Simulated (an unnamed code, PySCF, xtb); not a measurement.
Gas-phase reaction R1 → P1, each structure at its B3LYP-D3(BJ)/def2-TZVP stationary point, reached from a drawn start; harmonic modes at that level show minima.
R1, C3H8O2 (SMILES COCOC) (charge 0, multiplicity 1):
```xyz
13

C      2.0302     0.6242     0.9578
O      0.7008     0.2023     1.1747
C      0.0058     0.0020    -0.0152
O     -1.2758    -0.4070     0.3445
C     -2.0988    -0.6486    -0.7765
H      2.6024    -0.1211     0.3906
H      2.0673     1.5788     0.4173
H      2.4872     0.7527     1.9366
H     -0.0360     0.9390    -0.6035
H      0.5029    -0.7729    -0.6301
H     -3.0697    -0.9602    -0.3975
H     -1.6906    -1.4446    -1.4125
H     -2.2258     0.2553    -1.3860
```
P1, C3H8O2 (SMILES COCOC) (charge 0, multiplicity 1):
```xyz
13

C      1.5007     0.7548     1.2756
O      0.1803     0.3141     1.5617
C     -0.6233     0.1889     0.4458
O     -0.1625    -0.8710    -0.3659
C     -0.8977    -0.9946    -1.5638
H      2.0519     0.0094     0.6995
H      1.4822     1.6989     0.7174
H      1.9920     0.9139     2.2333
H     -1.6370    -0.0199     0.8076
H     -0.6276     1.1209    -0.1490
H     -0.4676    -1.8235    -2.1227
H     -0.8351    -0.0826    -2.1717
H     -1.9562    -1.2094    -1.3678
```

P less R. No zero-point or thermal terms. One arrangement of each flexible species, with no search for the lowest.

Cores are frozen in the correlated methods.

The values were computed with the unnamed code (Gaussian orbitals); PySCF for the D3/D4 terms; xtb for the GFN methods. Each number belongs to the level named beside it.

| level | reaction energy (kJ/mol) |
|---|---|
| GFN2-xTB | -17.1 |
| PBE/def2-TZVPP | -12.2 |
| BLYP/def2-TZVPP | -12.4 |
| B3LYP-D4/def2-TZVPP | -13.1 |
| CAM-B3LYP/def2-TZVPP | -12.5 |
| B2PLYP/def2-TZVPP | -12.7 |
| B2PLYP-D4/def2-TZVPP | ___ |
| MP2/cc-pVDZ | ___ |
| MP2/cc-pVQZ | ___ |

### Question
Complete the blanks.

### Answer

- B2PLYP-D4/def2-TZVPP, reaction energy (kJ/mol): -13.2
- MP2/cc-pVDZ, reaction energy (kJ/mol): -15.3
- MP2/cc-pVQZ, reaction energy (kJ/mol): -12.9

The unnamed code is a program for electronic structure.
